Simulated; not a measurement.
Saddle point of CH₅BOS, singlet (CH₅BOS ([CH3][O][BH][SH]) → CH₄O ([CH3][OH]) + BHS ([BH][S]) (still joined by a long B–O bond); bonds formed: O2–H5; bonds broken: S4–H5; bonds weakened to dative contacts: B1–O2), PBE0-D4/def2-TZVP structure:

| atom | x (Å) | y (Å) | z (Å) |
| --- | --- | --- | --- |
| B1 | -1.0571 | -0.7282 | 0.5040 |
| O2 | -0.3809 | 0.3051 | -0.3210 |
| C3 | 1.0272 | 0.2842 | -0.5844 |
| S4 | -1.9596 | 0.1925 | 1.6489 |
| H5 | -0.8995 | 0.9832 | 0.4788 |
| H6 | -0.8422 | -1.8683 | 0.2429 |
| H7 | 1.2747 | -0.6720 | -1.0443 |
| H8 | 1.5852 | 0.4057 | 0.3463 |
| H9 | 1.2520 | 1.0977 | -1.2712 |

Energies are electronic, without zero-point energy. Barriers and step energies count from the start structure reached by relaxing down the imaginary mode; all methods use the PBE0-D4 structures, on which another method's saddle can fall below an end. Computed with an electronic-structure code (basis: def2-TZVPP, with def2-QZVPP for the basis limit); correlated methods freeze the cores. B3LYP uses VWN-RPA correlation. Extrapolation: Hartree–Fock as exp(−7.88 √X), correlation as X^−2.97.

| method | barrier (kJ/mol) | step energy (kJ/mol) |
| --- | --- | --- |
| SPW92 | 146.2 | 144.1 |
| PBE-D4 | 161.3 | 148.1 |
| BLYP-D4 | ? | 151.1 |
| r2SCAN-D4 | 172.2 | 152.0 |
| B97M-V | ? | 154.2 |
| PBE0-D4 | 176.4 | 154.2 |
| B3LYP-D4 | 184.8 | 156.2 |
| r2SCAN0-D4 | 182.3 | 155.7 |
| BHLYP-D4 | 203.2 | 163.3 |
| CAM-B3LYP-D4 | 190.3 | 160.7 |
| wB97X-V | 190.4 | 160.7 |
| wB97M-V | 183.9 | 153.7 |
| B2PLYP | 183.9 | 153.8 |
| PBE-QIDH | ? | 154.9 |
| RPA on PBE | 183.9 | 153.9 |
| HF | 237.0 | 173.4 |
| MP2 | 174.9 | 147.7 |
| CCSD | 195.8 | 156.9 |
| CCSD(T) | 184.4 | 151.3 |

Q: Fill in the withheld barriers. (An estimate is asked for; the value comes from the calculation.)

A: By the calculation: BLYP-D4 173.4; PBE-QIDH 182.8; B97M-V 185.4 kJ/mol. Each is the energy of the saddle less that of the start structure, by the same method.

For comparison, the barrier by CCSD(T) at an estimated basis limit (MP2 extrapolated from triple and quadruple zeta, plus CCSD(T) − MP2 in triple zeta) is 181.7 kJ/mol.

T1 diagnostic: at most 0.017.

Labels in which every atom is bracketed show which atoms are joined, not bond orders.

For scale, one of the runs: CCSD(T)/def2-TZVPP, 205 basis functions, launched by `dft run in.yaml --threads 4 --pin off --events-out ev --progress --plain --max-ram 9574MiB`. Hardware: 4 CPU threads of an Arm Neoverse V1, shared host. Wall time 53 s; peak host memory 2.7 GiB.
